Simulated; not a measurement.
The numbers below are computed, except where a source is named.
Problem. Level of theory: scalar-relativistic Kohn-Sham, exchange-only LDA, spin-polarised, spherical densities, finite nucleus; open shells are filled with parallel spins first (spin-orbit coupling, left out, can overturn this in heavy ions); Fermi nuclear charge, rms radius of each element as measured or else 0.836 A^(1/3) + 0.57 fm (a radial shooting solver on a logarithmic mesh with Libxc functionals). Response by self-consistent Sternheimer equations with the Hartree and adiabatic exchange-only LDA kernel, the relativistic mass of each level held fixed and spin-orbit coupling left out. For heavy and open-shell atoms this level of theory can miss by tens of per cent. Rank Pu+, Sb3+, Ra2+, Bk, Ar2+, F, Br, Ni, Sm+ (NIST ground configurations) by static dipole polarisability, largest first.

Solution. Bk 140.1, Sm+ 80.92, Pu+ 65.63, Ni 47.86, Br 24.00, Ra2+ 14.11, Sb3+ 10.14, Ar2+ 4.921, F 4.563 bohr^3.

Cost: 9 timed runs behind this took 0.65 to 6 s of wall time each (median 2.5 s), on one thread (processor not recorded).
